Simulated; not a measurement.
Program: an electronic-structure code.

The input (input.yaml):

```yaml
crystal:
  periodic: [false, false, false]
  atoms:
    - { symbol: Zr, position_ang: [-0.056854, -0.043482, 0.135183] }
    - { symbol: Cl, position_ang: [0.10589, 0.285806, 2.48219] }
    - { symbol: Cl, position_ang: [2.095526, -0.017895, -0.869759] }
    - { symbol: O, position_ang: [-1.104924, 1.364726, -0.614412] }
    - { symbol: H, position_ang: [-1.722885, 1.978216, -1.03562] }
    - { symbol: O, position_ang: [-0.872203, -1.73724, -0.195587] }
    - { symbol: H, position_ang: [-1.38055, -2.526532, -0.428394] }
basis:
  gaussian: { orbitals: def2-SVP }
hamiltonian:
  xc: pbe
md:
  timestep: 0.25
  n_steps: 25
  ensemble: nve
  temperature: 1000.0
  initial_velocities: maxwell_boltzmann
  seed: 635060
  temperature_schedule: [{ n_steps: 10, end_temperature: 100.0 }]
```

Run as:

```bash
$ dft run input.yaml --threads 2 --pin off --max-ram 3072MiB --backend cpu --events-out ev --progress --plain --runs-dir out
```

Question: What does the program answer?

Answer: The input was rejected before any iteration.

```
Error: invalid value for `md.temperature_schedule`: only applies to ensemble: nvt_langevin, nvt_nose_hoover or npt_langevin, whose set-point it moves — drop it or switch ensemble
```

Cost: the PBE/def2-SVP dynamics run behind this (7 atoms in its input) lasted 0.02 s of wall time on 2 threads of Intel Xeon Platinum 8488C (Sapphire Rapids). The host was shared, so the time is rough. The program was a development build.
